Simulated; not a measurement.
Coupled-cluster diagnostics for Al3O3⁺.

Geometry of the singlet (r2SCAN-D4/def2-SVP):

```
atom   x (Å)   y (Å)   z (Å)
 Al1   1.170   1.738  -2.439
 Al2  -0.096  -0.144   0.199
 Al3  -1.345  -1.991   2.808
  O4   1.220   0.659  -0.694
  O5  -0.254   0.768  -1.323
  O6  -0.696  -1.030   1.450
```

Correlated methods freeze 18 core orbitals. Another isomer (singlet) lies 3.23 eV lower at PBE0-D4/def2-TZVP; other spin states weren't run for this one.

(1) Estimate the CCSD(T) correlation energy, the shares of MP2 and (T), T1 and the reference's ⟨S²⟩ for: charge 1, singlet, own geometry in def2-TZVPP; and the rough time on 4 threads of Arm Neoverse V1 on a shared host.

Results:

(1) 
```json
{"state": "charge 1, singlet, own geometry", "basis": "def2-TZVPP", "correlation (eV)": "-25.191", "MP2 share (%)": "94.4", "(T) share (%)": "4.3", "T1": "0.019", "⟨S²⟩ (pure)": "0.00 (0.00)", "wall time": "64 s", "remarks": "restricted SCF unstable"}
```
Customary marks for T1 are 0.02 (closed shells), 0.045 (open shells) and about 0.05 (3d metals). T1 stays under 0.02 throughout.
